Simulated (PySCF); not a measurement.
## How the electrostatic solvation energy scales with the dielectric constant

System: Zn(SH)(SMe), CH4S2Zn, singlet, at a GFN2-xTB geometry that is bent at zinc (two-coordinate zinc is normally close to linear, so the solvation energies below belong to this bent shape). Level: PySCF with PBE/6-31G. Sums are taken with unrounded values, so a last digit can differ.

IEF-PCM at a fixed geometry gives E(solvent) - E(gas) = -22.36 kcal/mol in dimethylsulfoxide (ε = 46.826). Other solvents: acetonitrile (ε = 35.688), methanol (ε = 32.613), dichloromethane (ε = 8.93), tetrahydrofuran (ε = 7.4257).

Estimate the other solvents by scaling with f(ε) = (ε - 1)/(2ε + 1) (Onsager, for a dipole).

f = 0.4842 for dimethylsulfoxide; each estimate is -22.36 × f(ε)/0.4842.
| solvent | f(ε) | estimate (kcal/mol) | IEF-PCM run (kcal/mol) |
|---|---|---|---|
| acetonitrile | 0.4793 | -22.13 | -22.05 |
| methanol | 0.4774 | -22.04 | -21.93 |
| dichloromethane | 0.4205 | -19.42 | -18.51 |
| tetrahydrofuran | 0.4054 | -18.72 | -17.66 |
The scaling leaves out higher multipoles, the cavity's shape and the solute's polarisation. Cavity and dispersion terms are in neither column.
